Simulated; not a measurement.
`F[B]([AlH2])[SiH3]` + `C#CCC` → `C[B](F)[AlH2]` + `C#CC[SiH3]` at 700 K and 1 bar (formal exchange of groups at a B–Si bond).

Gas-phase electronic energies from the program, PBE0-D4/def2-TZVP geometries. CBS: MP2 limit from def2 TZ/QZ plus the TZ coupled-cluster correction, frozen cores.

```
             species  CCSD(T)/CBS energy (Eh)  H − E (kJ/mol)  S (J/(mol·K))
`F[B]([AlH2])[SiH3]`               -658.67346           193.2          484.6
             `C#CCC`               -155.75665           283.5          380.7
     `C[B](F)[AlH2]`               -407.68475           216.9          450.1
        `C#CC[SiH3]`               -406.77430           256.5          417.9
```

H − E and S are ideal-gas, rigid-rotor, harmonic terms from PBE0-D4/def2-TZVP, for one conformer and one mirror image of each species. 1 Eh = 2625.50 kJ/mol, R = 8.31446 J/(mol·K).

Q: By hand: ΔE, ΔH, ΔS and ΔG.

A: ΔE = (-407.68475) + (-406.77430) − (-658.67346) − (-155.75665) = -0.02894 Eh = -76.0 kJ/mol. Δ(H − E) = 216.9 + 256.5 − 193.2 − 283.5 = -3.3, so ΔH = -79.3 kJ/mol. ΔS = 450.1 + 417.9 − 484.6 − 380.7 = 2.7 J/(mol·K). ΔG = -79.3 − 700 × (2.7)/1000 = -81.2 kJ/mol.

Q: By hand: the equilibrium constant, and the temperature at which ΔG would vanish if ΔH and ΔS stayed fixed.

A: log₁₀ K = −ΔG/(RT ln 10) = 6.1. ΔH and −TΔS have one sign here, so there is no such temperature. One of them is within its doubt of zero, so this could turn.

The number of gas molecules stays the same, so ΔS is small and ΔH decides. A doubt of 5 kJ/mol in ΔE shifts log₁₀ K by 0.4 here. Other conformers and mirror images would add mixing entropy, several J/(mol·K) or more a flexible species. Modes under 60 cm⁻¹, often nearly free rotors, make the harmonic entropy too high. These are equilibria of isolated gas molecules and say nothing of rates. Largest T1 diagnostic: 0.015 (customary marks: 0.02 for closed shells, 0.045 for open ones).

Wall times of runs on species here (9 to 10 atoms): PBE0-D4/def2-TZVP relaxation (4 runs), 8.5 s to 2.2 min each; PBE0-D4/def2-TZVP vibrational analysis (4 runs), 62 s to 2.2 min each. They ran on 2 to 4 threads of AMD EPYC 9R14 or Arm Neoverse V1. The hosts were shared, so the times are rough. The program was a development build.
